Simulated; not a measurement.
```yaml
crystal:
  periodic: [false, false, false]
  atoms:
    - {symbol: C, position_ang: [0.745536, 1.269851, 0.914811]}
    - {symbol: Ge, position_ang: [0.445536, 1.219851, 0.614811]}
    - {symbol: O, position_ang: [-0.109620, -0.448690, 0.233592]}
    - {symbol: Si, position_ang: [-0.437247, -1.778916, 1.134036]}
    - {symbol: H, position_ang: [1.142794, 1.185507, -1.844407]}
    - {symbol: H, position_ang: [0.751972, 2.863750, -1.383489]}
    - {symbol: H, position_ang: [-0.543481, 1.677311, -1.700532]}
    - {symbol: H, position_ang: [0.436821, -2.899559, 0.699094]}
    - {symbol: H, position_ang: [-0.200642, -1.518580, 2.582457]}
    - {symbol: H, position_ang: [-1.858031, -2.171018, 0.942394]}
basis:
  gaussian: {orbitals: aug-cc-pVTZ, fitting: {mean_field: cc-pVTZ-jkfit}}
hamiltonian: {xc: {name: PBE-QIDH}}
```

```sh
$ dft run in.yaml --threads 2 --pin off --events-out ev --progress --plain --max-ram 32768MiB --backend cuda --devices 0, --max-vram 18GiB
```

Shortened log:

```
Functional definition: PBE-QIDH
666 factors; integrals over basis functions are off by at most 7.7e-1 eV
mean field evaluation 1: about -66814.1640 eV, gradient 9.6e1 eV
mean field evaluation 2: about -66814.1661 eV, gradient 9.6e1 eV
mean field evaluation 4: about -66823.7041 eV, gradient 4.9e1 eV
mean field evaluation 8: about -66831.1615 eV, gradient 5.9e0 eV
mean field evaluation 16: about -66831.4440 eV, gradient 1.9e-2 eV
mean field -66831.44405414 eV, -2456.0102690098 hartree, gradient 2.2e-6 eV, S^2 0.000000; 2 other end points of the search recorded, 0 dependent functions left out; unrestricted orbitals would lower it
16 core orbitals not correlated: weight in the atoms' cores, before any rotation towards them, 0.927 or more for the frozen orbitals, at most 0.070 for the correlated occupied ones
reference -66831.44408580 eV, -2456.0102701734 hartree; 17, 17 occupied and 306, 306 virtual orbitals, 666 factors
second order -26.06742640 eV of doubles, -0.00000000 eV of singles
Total energy: -66840.13322793 eV, -2456.3295902571 hartree
```

Problem. What is wrong with this run?

Solution. One atom was put on top of another. The run converged. The result belongs to that input, not to the molecule as meant.
